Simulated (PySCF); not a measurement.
Results of a calculation; reference values are marked as such.
# GeCl3

The system: GeCl3, a small molecule (built as: Ge site whose three back bonds go to Cl, Cl, Cl); neutral, doublet. The structure was relaxed in the gas phase by PBE0-D3(BJ)/def2-SVP. No frequency run checks that it is a minimum.

SMILES: [Cl][Ge]([Cl])[Cl]

Coordinates in Å:
```
Ge1    -0.005   -0.028    0.567
Cl2     1.840   -0.862   -0.189
Cl3    -0.154    2.015   -0.125
Cl4    -1.653   -1.155   -0.263
```

EPR values by unrestricted B3LYP, IGLO-III on Cl, def2-TZVP-core on Ge (-core: s and p functions uncontracted, three tight s functions added).

Predict g and the largest hyperfine couplings. Where does the spin sit?

g = 2.0081, 2.0117, 2.0117. The spin sits on Ge1 (56 %, bonded to 3 Cl) by Mulliken populations.
```json
{"atom": "Ge1", "isotope": "73Ge", "isotropic (MHz)": "-525.4", "dipolar, principal values (MHz)": "-38.0, 19.0, 19.0"}
{"atom": "Cl4", "isotope": "35Cl", "isotropic (MHz)": "26.2", "dipolar, principal values (MHz)": "-31.6, -30.4, 62.0"}
{"atom": "Cl3", "isotope": "35Cl", "isotropic (MHz)": "26.1", "dipolar, principal values (MHz)": "-31.6, -30.3, 61.9"}
{"atom": "Cl2", "isotope": "35Cl", "isotropic (MHz)": "26.1", "dipolar, principal values (MHz)": "-31.5, -30.3, 61.8"}
```

How do the isotropic couplings move with BHandHLYP?

Ge1 -525.4 to -549.6 MHz, Cl4 26.2 to 27.9 MHz, Cl3 26.1 to 27.7 MHz, Cl2 26.1 to 27.7 MHz.

Hyperfine couplings lack scalar relativity, which matters from Cu on.

The 2 runs behind this took 4.3 min in all, one thread each of Arm Neoverse N1 on a shared host, launched as `OMP_NUM_THREADS=1 python cluster_run.py task.json out`.
